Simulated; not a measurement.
Reactions of BrCl3Si, SMILES `Cl[Si](Cl)(Cl)Br`.

Program: an electronic-structure code. Geometries: PBE0-D4/def2-TZVP. ΔE: electronic, gas phase. CCSD(T)/CBS is the MP2 limit (def2-TZVPP, def2-QZVPP) plus CCSD(T) − MP2 in def2-TZVPP, frozen cores. This one scheme is used for every species. For Br outer-core shells are correlated without core-valence functions, which leaves a few kJ/mol of doubt a bond. Scalar relativity is left out up to krypton. One conformer a species, not always the lowest. Close contacts that the SMILES don't draw, and that count in the energies: Cl···Zn 2.90 Å in `[CH3][Zn][S][Si](Cl)(Cl)Cl`.

**Question.** Order these by ΔE at CCSD(T)/CBS, lowest first. (Best estimate.)
A. `Cl[Si](Cl)(Cl)Br` + NH₃ → `N[Si](Cl)(Cl)Cl` + HBr
B. `Cl[Si](Cl)(Cl)Br` + styrene → `C=C[Si](Cl)(Cl)Cl` + `Brc1ccccc1`
C. `Cl[Si](Cl)(Cl)Br` + `[CH3][Zn][S][Si](F)(F)F` → `[CH3][Zn][S][Si](Cl)(Cl)Cl` + `F[Si](F)(F)Br`
D. `Cl[Si](Cl)(Cl)Br` + ethylene → `C=C[Si](Cl)(Cl)Cl` + HBr
E. `Cl[Si](Cl)(Cl)Br` + `C=CO[SiH2]C` → `C=CO[Si](Cl)(Cl)Cl` + `C[SiH2]Br`
F. `Cl[Si](Cl)(Cl)Br` + `C=CCOB(O)O` → `OB(O)O[Si](Cl)(Cl)Cl` + `C=CCBr`
G. `Cl[Si](Cl)(Cl)Br` + `C=CS` → `C=CS[Si](Cl)(Cl)Cl` + HBr
H. `Cl[Si](Cl)(Cl)Br` + HBr → `Cl[Si](Cl)(Br)Br` + HCl

**Answer.** F (-0.63 eV), E (-0.25 eV), C (-0.06 eV), H (+0.04 eV), A (+0.19 eV), G (+0.31 eV), D (+0.73 eV), B (+1.12 eV).

Largest T1 diagnostic: 0.013, for `[CH3][Zn][S][Si](F)(F)F`.

Wall times of runs on species here: PBE0-D4/def2-TZVP vibrational analysis (16 runs), 1.5 s to 2.8 min each. They ran on 2 to 4 threads of various AMD EPYC, Arm Neoverse and Intel Xeon processors (where recorded), plus one NVIDIA H100 GPU for 4 of the runs. Some shared hosts and GPUs; development build.
